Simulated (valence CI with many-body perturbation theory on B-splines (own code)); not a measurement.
# E1 transitions of Rg7+

Method: relativistic CI+MBPT: four valence electrons over a frozen Dirac-Fock core [Rn] 5f14, a basis of 7 s, 7 p, 8 d, 6 f, 4 g, 1 h functions for each j, with the one-electron correlation potential Σ1, the two-electron term Σ2, the three-electron term Σ3, Breit, model QED; selected CI, second order for the rest, scaled by the run's own slope (own B-spline code, finite nucleus).

No measured levels were compared; by estimate terms of the open shell hold to 2 to 4 % of their energy, and close levels can change places; different configurations can be misplaced against each other by 1,000 to 8,000 cm⁻¹. The list stops below the first excitations out of the core. The start configuration was taken from a lighter ion of the sequence.

Lines 201 to 250 of 526 in falling wavelength, among levels below 287730 cm⁻¹, chosen from the strongest by gf and those to the six lowest levels. Wavelengths and rates use the calculated energies, so an error of 2000 cm⁻¹ moves a line at 84.67 nm by 1.7 % and its rate by three times that or more. Electric multipoles are in the length gauge, E1 and E2 with the static RPA response of the core. Weak lines are less certain than strong ones. Lines between different terms over intervals too small for the method are left out, as are lines whose strength nearly cancels. Where a level lies close to another of its J and parity, the split of strength between their lines is uncertain. The highest levels of a list are the least certain.

Levels are named by their leading jj configuration (3d3/2^4 stands for four electrons in 3d with j = 3/2), which in mixed levels can hold well under half, so a name can repeat and another be missing. Letters in brackets count levels of one name in rising energy.

| λ vac (nm) | Upper | Lower | A (s⁻¹) | S (a.u.) |
| --- | --- | --- | --- | --- |
| 84.67 | (6d3/2^3 7p1/2) J=2 | (6d3/2^2 6d5/2^2) J=2 [b] | 5.63e+07 | 8.44e-02 |
| 84.65 | (6d3/2 6d5/2^2 7p1/2) J=2 [a] | (6d5/2^4) J=2 | 2.76e+07 | 4.13e-02 |
| 84.01 | (6d3/2^2 6d5/2 7p1/2) J=2 [c] | (6d3/2^2 6d5/2 7s) J=1 [a] | 2.27e+07 | 3.32e-02 |
| 83.90 | (6d3/2 6d5/2^2 7p1/2) J=2 [b] | (6d3/2^2 6d5/2 7s) J=3 [c] | 7.42e+07 | 1.08e-01 |
| 83.43 | (6d3/2^2 6d5/2 7p1/2) J=3 [c] | (6d3/2^2 6d5/2 7s) J=4 [a] | 2.28e+07 | 4.57e-02 |
| 83.37 | (6d3/2 6d5/2^2 7p1/2) J=5 [a] | (6d3/2^2 6d5/2 7s) J=4 [b] | 1.30e+08 | 4.10e-01 |
| 83.15 | (6d3/2 6d5/2^2 7p1/2) J=1 [a] | (6d3/2^2 6d5/2 7s) J=1 [b] | 5.72e+07 | 4.87e-02 |
| 82.76 | (6d3/2 6d5/2^2 7p1/2) J=2 [a] | (6d3/2^2 6d5/2 7s) J=1 [b] | 1.93e+08 | 2.70e-01 |
| 82.45 | (6d3/2 6d5/2^2 7p1/2) J=4 [a] | (6d5/2^4) J=4 | 1.36e+07 | 3.40e-02 |
| 81.72 | (6d3/2 6d5/2^2 7p1/2) J=4 [a] | (6d3/2^2 6d5/2 7s) J=5 | 4.32e+07 | 1.05e-01 |
| 81.64 | (6d3/2 6d5/2^2 7p1/2) J=4 [b] | (6d3/2^2 6d5/2 7s) J=4 [b] | 2.02e+07 | 4.88e-02 |
| 80.91 | (6d3/2 6d5/2^2 7p1/2) J=4 [b] | (6d3/2^2 6d5/2 7s) J=3 [b] | 4.45e+07 | 1.05e-01 |
| 80.88 | (6d3/2^3 7p1/2) J=2 | (6d3/2^2 6d5/2^2) J=1 | 6.52e+07 | 8.52e-02 |
| 80.86 | (6d3/2^2 6d5/2 7p1/2) J=2 [b] | (6d3/2 6d5/2^3) J=2 [a] | 4.46e+07 | 5.81e-02 |
| 80.59 | (6d3/2 6d5/2^2 7p1/2) J=3 [b] | (6d3/2^2 6d5/2 7s) J=3 [c] | 1.01e+08 | 1.83e-01 |
| 80.58 | (6d3/2^2 6d5/2 7p1/2) J=3 [a] | (6d3/2^2 6d5/2^2) J=2 [d] | 3.85e+07 | 6.96e-02 |
| 80.32 | (6d3/2^2 6d5/2 7p1/2) J=2 [a] | (6d3/2^3 7s) J=1 | 4.88e+07 | 6.24e-02 |
| 79.77 | (6d3/2^2 6d5/2 7p1/2) J=3 [c] | (6d3/2^2 6d5/2 7s) J=2 [a] | 1.94e+07 | 3.41e-02 |
| 79.69 | (6d3/2 6d5/2^2 7p1/2) J=3 [c] | (6d3/2^2 6d5/2 7s) J=3 [c] | 3.64e+07 | 6.37e-02 |
| 79.54 | (6d3/2 6d5/2^2 7p1/2) J=1 [b] | (6d3/2^2 6d5/2 7s) J=0 | 1.08e+08 | 8.07e-02 |
| 79.36 | (6d3/2 6d5/2^2 7p1/2) J=5 [a] | (6d5/2^4) J=4 | 2.20e+07 | 5.97e-02 |
| 79.27 | (6d3/2 6d5/2^2 7p1/2) J=1 [a] | (6d3/2^2 6d5/2 7s) J=2 [b] | 5.29e+07 | 3.90e-02 |
| 79.25 | (6d3/2 6d5/2^2 7p1/2) J=4 [a] | (6d3/2^2 6d5/2 7s) J=4 [a] | 6.18e+07 | 1.37e-01 |
| 79.10 | (6d3/2^3 7p1/2) J=1 | (6d3/2^2 6d5/2^2) J=2 [b] | 1.26e+08 | 9.24e-02 |
| 78.99 | (6d3/2 6d5/2^2 7p1/2) J=3 [a] | (6d3/2^2 6d5/2 7s) J=4 [a] | 1.46e+08 | 2.49e-01 |
| 78.92 | (6d3/2 6d5/2^2 7p1/2) J=2 [a] | (6d3/2^2 6d5/2 7s) J=2 [b] | 7.64e+07 | 9.27e-02 |
| 78.69 | (6d3/2 6d5/2^2 7p1/2) J=5 [a] | (6d3/2^2 6d5/2 7s) J=5 | 4.44e+07 | 1.17e-01 |
| 78.45 | (6d3/2 6d5/2^2 7p1/2) J=2 [c] | (6d3/2^2 6d5/2 7s) J=3 [c] | 4.88e+07 | 5.82e-02 |
| 77.86 | (6d3/2^2 6d5/2 7p1/2) J=5 | (6d3/2 6d5/2^3) J=5 | 5.51e+07 | 1.41e-01 |
| 77.85 | (6d3/2^2 6d5/2 7p1/2) J=2 [c] | (6d3/2 6d5/2^3) J=3 [c] | 2.66e+07 | 3.10e-02 |
| 77.52 | (6d3/2^2 6d5/2 7p1/2) J=3 [c] | (6d3/2 6d5/2^3) J=4 [b] | 2.09e+07 | 3.37e-02 |
| 77.14 | (6d3/2 6d5/2^2 7p1/2) J=4 [b] | (6d3/2^2 6d5/2 7s) J=5 | 6.36e+07 | 1.30e-01 |
| 76.54 | (6d3/2^2 6d5/2 7p1/2) J=4 [a] | (6d3/2 6d5/2^3) J=4 [a] | 3.38e+07 | 6.74e-02 |
| 76.50 | (6d3/2^2 6d5/2 7p1/2) J=3 [b] | (6d3/2^3 7s) J=2 | 4.26e+07 | 6.59e-02 |
| 76.41 | (6d3/2 6d5/2^2 7p1/2) J=3 [d] | (6d3/2^2 6d5/2 7s) J=3 [c] | 4.27e+07 | 6.58e-02 |
| 76.39 | (6d3/2 6d5/2^2 7p1/2) J=5 [a] | (6d3/2^2 6d5/2 7s) J=4 [a] | 1.69e+07 | 4.09e-02 |
| 75.70 | (6d3/2 6d5/2^2 7p1/2) J=5 [b] | (6d3/2^2 6d5/2 7s) J=4 [b] | 1.58e+07 | 3.73e-02 |
| 75.52 | (6d3/2 6d5/2^2 7p1/2) J=3 [c] | (6d3/2^2 6d5/2 7s) J=4 [b] | 2.74e+07 | 4.08e-02 |
| 75.23 | (6d3/2^3 7p3/2) J=0 | (6d3/2^2 6d5/2 7s) J=1 [b] | 1.56e+08 | 3.27e-02 |
| 75.01 | (6d3/2 6d5/2^2 7p1/2) J=2 [c] | (6d3/2^2 6d5/2 7s) J=1 [b] | 3.74e+07 | 3.90e-02 |
| 74.97 | (6d3/2 6d5/2^2 7p1/2) J=1 [a] | (6d3/2^2 6d5/2 7s) J=1 [a] | 4.74e+07 | 2.95e-02 |
| 74.89 | (6d3/2 6d5/2^2 7p1/2) J=3 [c] | (6d3/2^2 6d5/2 7s) J=3 [b] | 2.39e+07 | 3.48e-02 |
| 74.73 | (6d3/2 6d5/2^2 7p1/2) J=1 [b] | (6d3/2^2 6d5/2 7s) J=2 [b] | 9.94e+07 | 6.14e-02 |
| 74.61 | (6d3/2 6d5/2^2 7p1/2) J=3 [d] | (6d5/2^4) J=2 | 2.87e+07 | 4.12e-02 |
| 74.18 | (6d3/2^2 6d5/2 7p1/2) J=2 [b] | (6d3/2^3 7s) J=1 | 9.54e+07 | 9.61e-02 |
| 73.95 | (6d3/2 6d5/2^2 7p1/2) J=4 [a] | (6d3/2^2 6d5/2 7s) J=3 [a] | 1.03e+08 | 1.85e-01 |
| 73.73 | (6d3/2 6d5/2^2 7p1/2) J=3 [a] | (6d3/2^2 6d5/2 7s) J=3 [a] | 4.20e+07 | 5.82e-02 |
| 73.68 | (6d3/2 6d5/2^2 7p1/2) J=3 [a] | (6d3/2 6d5/2^3) J=4 [b] | 3.04e+07 | 4.20e-02 |
| 73.66 | (6d3/2 6d5/2^2 7p1/2) J=6 | (6d3/2^2 6d5/2 7s) J=5 | 4.38e+07 | 1.12e-01 |
| 73.38 | (6d3/2^3 7p3/2) J=1 | (6d3/2^2 6d5/2 7s) J=1 [b] | 1.03e+08 | 6.02e-02 |

Run time: the run behind this needed 4.1 min on one thread of Arm Neoverse V1. The host was shared with other jobs, which can slow a run.
